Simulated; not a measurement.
Q: Am LI, 45 electrons, occupied as [Kr] 4d9 (the NIST ground configuration). All-electron calculation, non-relativistic Kohn-Sham, PBE, spin-polarised, spherical densities, point nucleus; open shells are filled with parallel spins first (spin-orbit coupling, left out, can overturn this in heavy ions); relativity is left out, which matters for an element this heavy. Program: a radial shooting solver on a logarithmic mesh with Libxc functionals. Some entries of the table are withheld. Estimate them.

orbital,occ.,eigenvalue (eV),<1/r> (bohr^-1)
1s up,1,-109805.9,94.44
1s down,1,-109805.9,94.44
2s up,1,-21172.72,22.43
2s down,1,-21171.04,22.43
2p up,3,-20582.99,22.47
2p down,3,-20581.69,22.47
3s up,1,-7135.642,8.969
3s down,1,-7134.769,8.971
3p up,3,-6854.536,8.929
3p down,3,-6853.694,8.930
3d up,5,-6334.529,8.856
3d down,5,-6333.302,8.856
4s up,1,-3293.040,4.457
4s down,1,-3290.166,4.455
4p up,3,-3162.496,4.405
4p down,3,-3159.566,4.404
4d up,5,-2927.114,4.306
4d down,4,-2924.053,4.305
5s up,0,-1889.928,2.599
5s down,0,-1888.776,2.598
5p up,0,(1),2.564
5p down,0,(2),2.563

A: 
(1) 5p up eigenvalue (eV): -1825.651
(2) 5p down eigenvalue (eV): -1824.500

Time and hardware: the calculation behind this took 0.16 s on one thread (processor not recorded).
